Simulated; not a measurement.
A set of 12 reactions (substitution), with CCSD(T)/CBS values in kJ/mol:

```tsv
reaction	ΔE
`N=CC[SiH2][SiH3]` + H–F → `FC[SiH2][SiH3]` + `C=N`	98.9
`[SiH3][CH2][AlH][Cl]` + `[SiH3][AsH2]` → `[SiH3]C[AsH][SiH3]` + `[AlH2][Cl]`	48.7
`CCCC(=O)N(C)C` + NH₃ → `CCCC(N)=O` + `CNC`	20.9
`CCCC(=O)O` + `C[NH][Al]([Cl])[Cl]` → `CC[N](C)[Al]([Cl])[Cl]` + `CC(=O)O`	21.7
`C[O][SnH]([OH])[Br]` + `CC(N)S` → `CSC(C)N` + `[OH][SnH]([OH])[Br]`	-66.8
`[CH3][AlH][CH2][GaH2]` + `[NH2][In]([NH2])[OH]` → `C[O][In]([NH2])[NH2]` + `[AlH2][CH2][GaH2]`	108.5
`O[SiH2]SC[SiH3]` + HI → `[SiH3]CI` + `O[SiH2]S`	-21.8
`S[SiH2]C[SeH]` + NH₃ → `NC[SiH2]S` + H₂Se	47.3
`CC1(F)C=C1` + `OCO` → `COCO` + `FC1C=C1`	61.1
`C#CC[SiH2]C` + `[SH][Ge][Cl]` → `C[S][Ge][Cl]` + `C#CC[SiH3]`	52.7
`CCCBS` + `[CH3][SnH]([OH])[F]` → `CC[O][SnH]([CH3])[F]` + `CBS`	36.1
`C#CCC(=O)O` + H₂Se → `O=C(O)[SeH]` + `C#CC`	-1.8
```

Calculated with an electronic-structure code (gas phase, PBE0-D4/def2-TZVP geometries, no zero-point term in ΔE). CCSD(T)/CBS is the MP2 limit (def2-TZVPP, def2-QZVPP) plus CCSD(T) − MP2 in def2-TZVPP, frozen cores. This one scheme is used for every species. DFT in def2-TZVPP. B3LYP here is the variant with VWN-RPA as its local correlation; programs differ in this. def2 core potentials past Kr. For As, Br, Ga, Ge, I, In, Se, Sn outer-core shells are correlated without core-valence functions, which leaves a few kJ/mol of doubt a bond. Scalar relativity is left out up to krypton. Each species was taken in one conformer, which may not be the lowest.

Task: Give the mean, mean absolute and largest difference (level minus CCSD(T)/CBS, kJ/mol) for: PBE0-D4, ωB97X-V, ωB97M-V, B2PLYP, PBE, r2SCAN, PBE0, B3LYP, MP2/def2-TZVPP, CCSD/def2-TZVPP, CCSD(T)/def2-TZVPP, MP2/def2-QZVPP, SCS-MP2/def2-QZVPP, CCSD/CBS(def2). (Best estimate.)

Result: The calculation gave: 
```csv
level,mean,mean absolute,largest
PBE0-D4,-1.4,3.4,8.2
ωB97X-V,-3.1,5.2,-15.0
ωB97M-V,-1.2,3.7,-11.3
B2PLYP,-3.9,4.6,-14.3
PBE,-4.9,6.4,-15.1
r2SCAN,-2.6,4.9,-11.8
PBE0,-2.8,4.5,-10.2
B3LYP,-6.6,8.4,-26.3
MP2/def2-TZVPP,1.3,3.8,11.0
CCSD/def2-TZVPP,-1.1,3.6,-7.6
CCSD(T)/def2-TZVPP,-0.8,2.0,-4.1
MP2/def2-QZVPP,1.8,4.5,13.2
SCS-MP2/def2-QZVPP,-1.2,1.6,-3.9
CCSD/CBS(def2),-0.3,2.1,-4.5
```

The largest T1 diagnostic in the set is 0.015, for `[NH2][In]([NH2])[OH]` (customary mark 0.02).

CCSD(T)/CBS is a level of theory with its own doubt, and the functionals carry their triple-zeta basis error, so these figures describe this set and don't rank the functionals.

Wall-clock times of runs on species here (2 to 21 atoms): PBE0-D4/def2-TZVPP single point (46 runs), 0.15 to 11 s each on 2 to 4 threads, plus one NVIDIA H100 GPU for 5 of the runs; wB97X-V/def2-TZVPP single point (46 runs), 0.4 to 25 s each on 2 to 4 threads, plus one NVIDIA H100 GPU for 5 of the runs; MP2/def2-QZVPP single point (37 runs), 4.3 to 57 s each on 2 to 4 threads, plus one NVIDIA H100 GPU for 8 of the runs; PBE0-D4/def2-TZVP vibrational analysis (30 runs), 1.2 s to 7.2 min each on 2 to 4 threads, plus one NVIDIA H100 GPU for 3 of the runs. They ran on various AMD EPYC, Arm Neoverse and Intel Xeon processors (where recorded). Some hosts and some GPUs were shared with other jobs. The program was a development build.
